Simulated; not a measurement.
Reactions of C3H3Cl2GaO2 (`[Cl][Ga-]1([Cl])[O]C=CC=[O+]1`).

Calculated with an electronic-structure code (gas phase, PBE0-D4/def2-TZVP geometries, no zero-point term in ΔE). CBS: MP2 limit from def2 TZ/QZ plus the TZ coupled-cluster correction, frozen cores. This one scheme is used for every species. Double bonds are as drawn, so ΔE can hold a change between cis and trans. DFT in def2-TZVPP. B3LYP here is the variant with VWN-RPA as its local correlation; programs differ in this. def2 core potentials past Kr. For Ga, I, Li outer-core shells are correlated without core-valence functions, which leaves a few kJ/mol of doubt a bond. Scalar relativity is left out up to krypton. Each species was taken in one conformer, which may not be the lowest.

| reaction | revPBE-D4 (kJ/mol) | B3LYP-D4 (kJ/mol) | CCSD(T)/CBS(def2) (kJ/mol) |
| --- | --- | --- | --- |
| `[Cl][Ga-]1([Cl])[O]C=CC=[O+]1` + `OB(O)Cl` → `[OH][Ga]([Cl])[Cl]` + `O[B-]1(Cl)OC=CC=[O+]1` | 104 | 119 | 112 |
| `[Cl][Ga-]1([Cl])[O]C=CC=[O+]1` + CH₃SH → `C[S][Ga]([Cl])[Cl]` + `O=C/C=C\O` | 52 | 70 | 71 |
| `[Cl][Ga-]1([Cl])[O]C=CC=[O+]1` + `C=[CH][Al]([CH3])[CH3]` → `C=[CH][Ga]([Cl])[Cl]` + `[CH3][Al-]1([CH3])[O]C=CC=[O+]1` | -99 | -102 | -101 |
| `[Cl][Ga-]1([Cl])[O]C=CC=[O+]1` + `[CH3][Al]([CH3])[Cl]` → `[CH3][Ga]([Cl])[Cl]` + `[CH3][Al-]1([Cl])[O]C=CC=[O+]1` | -104 | -109 | -109 |
| `[Cl][Ga-]1([Cl])[O]C=CC=[O+]1` + `C[S][Al]([CH3])[Cl]` → `C[S][Ga]([Cl])[Cl]` + `[CH3][Al-]1([Cl])[O]C=CC=[O+]1` | -80 | -85 | -80 |
| `[Cl][Ga-]1([Cl])[O]C=CC=[O+]1` + dimethylamine → `C[N](C)[Ga]([Cl])[Cl]` + `O=C/C=C\O` | 100 | 115 | 110 |
| `[Cl][Ga-]1([Cl])[O]C=CC=[O+]1` + HI → `[Cl][Ga]([Cl])[I]` + `O=C/C=C\O` | 24 | 37 | 37 |
| `[Cl][Ga-]1([Cl])[O]C=CC=[O+]1` + `[Li][F]` → `[F][Ga-]1([Cl])[O]C=CC=[O+]1` + `[Li][Cl]` | 1 | -4 | -8 |

Largest T1 diagnostic: 0.018, for `O=C/C=C\O`.

Wall times of runs on species here (2 to 17 atoms): revPBE-D4/def2-TZVPP single point (21 runs), 0.3 to 10 s each on 2 to 8 threads, plus one NVIDIA H100 GPU for 4 of the runs; PBE0-D4/def2-TZVP vibrational analysis (20 runs), 3.4 s to 4.3 min each on 2 to 8 threads, plus one NVIDIA H100 GPU for 3 of the runs. They ran on various AMD EPYC, Arm Neoverse and Intel Xeon processors (where recorded). Some hosts and some GPUs were shared, so the times are rough. The program was a development build.
